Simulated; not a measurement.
Species: Rf2+. Configuration: [Rn] 5f14 7s2. Calculated with a radial shooting solver on a logarithmic mesh with Libxc functionals: non-relativistic Kohn-Sham, LDA (Slater exchange, Perdew-Wang correlation), spin-polarised, spherical densities, point nucleus; relativity is left out, which matters for an element this heavy.

Local quantities along the radius. ELF = 1/(1 + alpha^2) is the electron localisation function; alpha = (tau - tau_W)/tau_unif compares the Pauli kinetic energy density with that of the uniform gas (summed over spins).

r (bohr)     ELF     alpha
0.0005655  0.999   0.02423
0.0006636  0.999   0.02490
0.0007726  0.999   0.02567
0.0009066  0.999   0.02664
0.001064   0.999   0.02784
0.001249   0.999   0.02932
0.001453   0.999   0.03105
0.001706   0.999   0.03333
0.002002   0.999   0.03622
0.002349   0.998   0.03993
0.002757   0.998   0.04479
0.003209   0.997   0.05088
0.003766   0.996   0.05952
0.004419   0.995   0.07154
0.005186   0.992   0.08871
0.006037   0.988    0.1125
0.007085   0.978    0.1500
0.008314   0.958    0.2088
0.009757   0.916    0.3028
0.01145    0.829    0.4539
0.01333    0.688    0.6730
0.01564    0.508    0.9836
0.01836    0.376     1.289
0.02154    0.338     1.401
0.02508    0.391     1.248
0.02943    0.517    0.9663
0.03454    0.642    0.7461
0.04053    0.701    0.6539
0.04756    0.672    0.6992
0.05537    0.565    0.8783
0.06497    0.432     1.148
0.07625    0.395     1.238
0.08948    0.490     1.021
0.1042     0.616    0.7901
0.1222     0.657    0.7219
0.1434     0.551    0.9035
0.1683     0.382     1.272
0.1975     0.387     1.260
0.23       0.563    0.8809
0.2699     0.704    0.6487
0.3167     0.675    0.6939
0.3717     0.425     1.163
0.4327     0.244     1.761
0.5077     0.413     1.191
0.5958     0.666    0.7074
0.6992     0.688    0.6740
0.8206     0.565    0.8780
0.9553     0.426     1.161
1.121      0.395     1.239
1.315      0.480     1.041
1.544      0.551    0.9032
1.797      0.479     1.043
2.109      0.246     1.751
2.475      0.121     2.693
2.904      0.211     1.937
3.408      0.637    0.7547
3.968      0.932    0.2699
4.656      0.990   0.09815
5.464      0.998   0.04027
6.412      1.000   0.01854
7.465      1.000  0.009682
8.76       1.000  0.005230

On this mesh the ELF has minima near r = 0.022, 0.076, 0.17, 0.43, 1.1, 2.5 bohr, which separate the shells, and maxima near 0.041 (0.70), 0.12 (0.66), 0.27 (0.70), 0.70 (0.69), 1.5 (0.55).

Timing: the run behind this took 0.4 s of wall time on one thread (processor not recorded).
